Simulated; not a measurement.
Reactions of `ClBC[O][GeH3]`.

Program: an electronic-structure code. Geometries: PBE0-D4/def2-TZVP. ΔE: electronic, gas phase. CCSD(T)/CBS is the MP2 limit (def2-TZVPP, def2-QZVPP) plus CCSD(T) − MP2 in def2-TZVPP, frozen cores. This one scheme is used for every species. DFT in def2-TZVPP. B3LYP here is the variant with VWN-RPA as its local correlation; programs differ in this. Elements past krypton have def2 core potentials. For Ge, Se, Te outer-core shells are correlated without core-valence functions, which leaves a few kJ/mol of doubt a bond. Scalar relativity is left out up to krypton. Each species was taken in one conformer, which may not be the lowest.

```json
{"reaction": "`ClBC[O][GeH3]` + `[SiH3][SeH]` → `[SiH3][Se]BCl` + `C[O][GeH3]`", "HF/CBS(def2) (kJ/mol)": "-64", "B3LYP-D4 (kJ/mol)": "-72", "CCSD(T)/CBS(def2) (kJ/mol)": "-76"}
{"reaction": "`ClBC[O][GeH3]` + H₂Te → `[GeH3][O]C[TeH]` + `BCl`", "HF/CBS(def2) (kJ/mol)": "42", "B3LYP-D4 (kJ/mol)": "37", "CCSD(T)/CBS(def2) (kJ/mol)": "33"}
{"reaction": "`ClBC[O][GeH3]` + `CSS` → `CS[S][GeH3]` + `OCBCl`", "HF/CBS(def2) (kJ/mol)": "-17", "B3LYP-D4 (kJ/mol)": "-34", "CCSD(T)/CBS(def2) (kJ/mol)": "-35"}
{"reaction": "`ClBC[O][GeH3]` + `CC(O)=S` → `CC(=S)[O][GeH3]` + `OCBCl`", "HF/CBS(def2) (kJ/mol)": "24", "B3LYP-D4 (kJ/mol)": "16", "CCSD(T)/CBS(def2) (kJ/mol)": "16"}
{"reaction": "`ClBC[O][GeH3]` + `O=CO` → `O=C[O][GeH3]` + `OCBCl`", "HF/CBS(def2) (kJ/mol)": "-17", "B3LYP-D4 (kJ/mol)": "-19", "CCSD(T)/CBS(def2) (kJ/mol)": "-20"}
```

Largest T1 diagnostic: 0.017, for `CC(O)=S`.

Wall times of runs on species here (3 to 11 atoms): PBE0-D4/def2-TZVPP single point (14 runs), 0.25 to 17 s each; PBE0-D4/def2-TZVP vibrational analysis (11 runs), 1.5 s to 4.2 min each. They ran on 2 to 4 threads of various AMD EPYC, Arm Neoverse and Intel Xeon processors (where recorded). Some hosts were shared, so the times are rough. The program was a development build.
